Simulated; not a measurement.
Energy difference 3 R1 + R2 → P1, each structure at its B3LYP-D3(BJ)/def2-TZVP stationary point, reached from a drawn start (curvature not checked).
R1: H2O (SMILES O), charge 0, multiplicity 1.
R2, CH2O3 (SMILES O=C(O)O) (charge 0, multiplicity 1, Z-matrix in Å and degrees):
```
C
O 1 1.2025
O 1 1.3386 2 125.65
H 3 0.9673 1 106.70 2 0.00
O 1 1.3386 2 125.65 3 180.00
H 5 0.9673 1 106.70 2 0.00
```
P1, CH8O6 (SMILES O.O.O.O=C(O)O) (charge 0, multiplicity 1, Z-matrix in Å and degrees):
```
O
C 1 1.2237
O 2 1.3002 1 127.58
H 3 1.0182 2 111.84 1 0.21
O 2 1.3406 1 121.69 3 179.96
H 5 0.9670 2 106.74 1 0.26
O 4 1.5643 2 143.70 1 0.61
H 7 0.9686 4 107.83 2 -35.78
H 7 0.9817 8 102.45 4 -116.08
O 9 1.8452 7 153.48 8 23.57
H 10 0.9619 9 123.07 7 114.48
H 10 0.9773 11 106.64 9 101.56
O 12 1.8644 10 152.52 11 -124.29
H 13 0.9614 12 129.75 10 -161.19
H 13 0.9841 14 107.24 12 129.89
```

P less R. No zero-point or thermal terms. One arrangement of each flexible species, with no search for the lowest. No counterpoise correction.

Cores are frozen in the correlated methods.

Run with an electronic-structure code (Gaussian orbitals). No computed number here is a measurement.

Total energies in hartree:

| structure | PBE/def2-TZVPPD | PBE0/def2-TZVPPD | CCSD(T)/aug-cc-pVDZ |
|---|---|---|---|
| R1 | -76.383563 | -76.383289 | -76.273845 |
| R2 | -264.858425 | -264.850992 | -264.452503 |
| P1 | -494.058478 | -494.049084 | -493.324522 |

Question: Work out the reaction energy at each level in kcal/mol (1 hartree = 627.50947 kcal/mol), and say how far PBE/def2-TZVPPD lies from CCSD(T)/aug-cc-pVDZ.

Answer: 
- PBE/def2-TZVPPD: (-494.058478) − (-264.858425) − 3 × (-76.383563) = -0.049364 hartree = -30.98 kcal/mol
- PBE0/def2-TZVPPD: (-494.049084) − (-264.850992) − 3 × (-76.383289) = -0.048225 hartree = -30.26 kcal/mol
- CCSD(T)/aug-cc-pVDZ: (-493.324522) − (-264.452503) − 3 × (-76.273845) = -0.050484 hartree = -31.68 kcal/mol
PBE/def2-TZVPPD less CCSD(T)/aug-cc-pVDZ: 0.70 kcal/mol. CCSD(T)/aug-cc-pVDZ is the level counted from, the highest shown, and no exact or measured value.

The program is an electronic-structure code.
